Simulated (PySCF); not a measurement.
B(H)3(CO) cation (CH3BO), SMILES B.[C-]#[O+] (of its parts, which are bonded in the computed structure), charge +1, multiplicity 2. Atoms are numbered in the order given.

```xyz
6

B     -1.3008     0.1165     0.0000
H     -1.7698     0.2229    -1.1278
H     -2.1499    -0.8199     0.0000
H     -1.7698     0.2229     1.1278
O      1.3539    -0.0187     0.0000
C      0.2270    -0.0099     0.0000
```
Charge +1, spin multiplicity 2.

Coordinates come from a PBE-D3(BJ)/def2-TZVP optimisation. The geometry has at least one imaginary mode, so it is a saddle point at that level. The multiplicity is an assumed one; other spin states were not compared. The isomer is the one that the SMILES or the coordinates give; other isomers of the formula were not compared.

Computed with PBE-D3(BJ)/def2-TZVP (PySCF).

Harmonic, unscaled wavenumbers; measured fundamentals usually lie a few per cent lower.

Computed harmonic wavenumbers and intensities:
```csv
mode,ν (cm⁻¹),IR (km/mol),moving atoms (share of kinetic energy)
1,759i,306.8,"H 89 %, B 10 %"
2,317,1.4,"C 42 %, H 39 %, O 19 %"
3,319,4.3,"C 42 %, H 40 %, O 17 %"
4,565,36.9,"H 51 %, B 29 %, C 18 %"
5,715,72.0,"H 82 %, C 10 %"
6,775,3.7,"B 46 %, H 23 %, O 21 %, C 11 %"
7,806,1.9,"H 54 %, C 28 %, B 16 %"
8,1024,2.7,"H 80 %, B 18 %"
9,2100,97.9,H 90 %
10,2242,206.3,"C 59 %, O 37 %"
11,2345,27.4,H 95 %
12,2457,95.7,"H 88 %, B 12 %"
```
